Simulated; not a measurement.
# Energy profile

The step: CH₄FInS ([CH3][In]([F])[SH]) → CH₃InS ([CH3][In][S]) + HF; bonds formed: F2–H4; bonds broken: In1–F2, S3–H4 (atoms numbered as in the saddle structure below).

In1  (-0.309, -0.613, -0.151)
F2  (1.479, -1.260, 0.995)
S3  (-0.435, -2.877, -0.076)
H4  (0.889, -2.248, 0.699)
C5  (-0.400, 1.482, -0.347)
H6  (-0.571, 1.917, 0.638)
H7  (-1.207, 1.766, -1.021)
H8  (0.554, 1.833, -0.738)
(Å)

Electronic energies by CCSD(T) at an estimated basis limit (MP2 extrapolated from triple and quadruple zeta, plus CCSD(T) − MP2 in triple zeta), on PBE0-D4/def2-TZVP structures; CH₄FInS, closed shell; no counterpoise correction. Basis: def2-TZVPP and def2-QZVPP; cores frozen in the correlated methods. Filled d shells of the heavier atoms are correlated. Core potentials replace the inner electrons of the atoms past krypton. The def2 sets are not built for correlating such inner shells, so the correlated values are less sure here. Extrapolation: Hartree–Fock as exp(−7.88 √X), correlation as X^−2.97.

Problem. Give the profile in kcal/mol, counted from the start structure. (Judge from chemistry; the value comes from the calculation.)

Solution. The calculation gives:
```csv
point,kcal/mol
start structure,0.00
saddle,23.45
end structure,18.72
"separated: CH₃InS (linked as [CH3][In][S]; In1, S3, C5, H6, H7, H8; singlet) + HF (F2, H4; singlet)",29.09
```

No T1 diagnostic of these runs exceeds 0.019.

For scale, one of the runs: CCSD(T)/def2-TZVPP, 210 basis functions, launched by `dft run in.yaml --threads 4 --pin off --events-out ev --progress --plain --max-ram 9574MiB`. Hardware: 4 CPU threads of an Arm Neoverse V2, shared host. Wall time 86 s; peak host memory 3.2 GiB.
